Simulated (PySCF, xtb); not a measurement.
Al2(mu-H)2(Cl)4 (Al₂Cl₄H₂), SMILES [Cl][AlH][Cl].[Cl][AlH][Cl] (of the two monomers; the molecule is their bridged dimer), neutral, multiplicity 1.

Harmonic wavenumbers (cm⁻¹) from GFN2-xTB (xtb 6.7.1) at its own minimum, in rising order: 28, 49, 77, 93, 111, 123, 165, 256, 459, 510, 617, 667, 684, 755, 831, 955, 1007, 1187.

Task: What does PBE-D3(BJ)/def2-SVP (PySCF 2.14.0) give at its own minimum? (An estimate is asked for; the answer gives what the named calculation found.)

Result: 41, 49, 98, 113, 144, 154, 160, 283, 450, 551, 613, 619, 619, 816, 1293, 1344, 1448, 1532. Paired by order, the mean absolute difference is 112 cm⁻¹ and the zero-point energies are 12.3 and 14.8 kcal/mol.
